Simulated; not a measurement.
Here is a job for the program.
Input:
```yaml
crystal:
  periodic: [false, false, false]
  atoms:
    - {symbol: I, position_ang: [0.00000000, 0.00000000, 0.00000000]}
basis:
  gaussian:
    orbitals: def2-TZVP
hamiltonian:
  xc: hf
magnetization: {spin_polarized: true, initial_magnetization: 1}
```

Task: What is the computed number of basis functions (unnamed code with HF/def2-TZVP)?

Result: 50

Task: Estimate the <S^2> that HF/def2-TZVP returns for this input.

Result: 0.760

Task: Give the total energy at the level HF/def2-TZVP.

Result: -296.6586 Eh
